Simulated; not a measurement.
A search over several starts for the lowest SCF solution of Cu(NCMe)Cl (C₂H₃ClCuN) at the given spin, in a small basis.

```yaml
crystal:
  periodic: [false, false, false]
  atoms:
    - {symbol: C, position_ang: [-0.000438, -0.000661, 0.292360]}
    - {symbol: C, position_ang: [0.004682, -0.006673, 1.745524]}
    - {symbol: Cl, position_ang: [-0.010373, 0.017392, -4.821726]}
    - {symbol: Cu, position_ang: [-0.007802, 0.010647, -2.718057]}
    - {symbol: N, position_ang: [-0.004177, 0.004036, -0.864859]}
    - {symbol: H, position_ang: [0.267547, 0.992417, 2.125491]}
    - {symbol: H, position_ang: [0.741902, -0.735022, 2.116578]}
    - {symbol: H, position_ang: [-0.991321, -0.282137, 2.124689]}
basis:
  gaussian: {orbitals: def2-SVP, initial_orbitals: start.molden}
hamiltonian: {xc: pbe0, dispersion: d4}
output: {orbitals: {seedname: orbitals}}
```

The file start.molden holds the orbitals of an earlier run on this structure, at another level or in another basis.

```sh
$ dft run in.yaml --threads 2 --pin off --events-out ev --progress --plain --max-ram 4352MiB
```

It prints (some lines left out):

```
Functional definition: PBE0
1098 factors; integrals over basis functions are off by at most 1.1e-3 eV
mean field evaluation 1: about -60749.8162 eV, gradient 3.8e0 eV
mean field evaluation 2: about -60749.8500 eV, gradient 3.9e-2 eV
mean field evaluation 4: about -60750.1088 eV, gradient 2.0e-3 eV
mean field evaluation 8: about -60743.6102 eV, gradient 5.7e1 eV
mean field evaluation 16: about -60750.1085 eV, gradient 3.1e-1 eV
mean field -60750.10878957 eV, -2232.5253201140 hartree, gradient 3.6e-5 eV, S^2 0.000000; 1 other end points of the search recorded, 0 dependent functions left out
reference -60750.10883520 eV, -2232.5253217907 hartree; 34, 34 occupied and 72, 72 virtual orbitals, 1098 factors
Total energy: -60750.24135448 eV, -2232.5301917847 hartree
```

It took 3.3 s on 2 threads of Arm Neoverse V1 on a shared host.
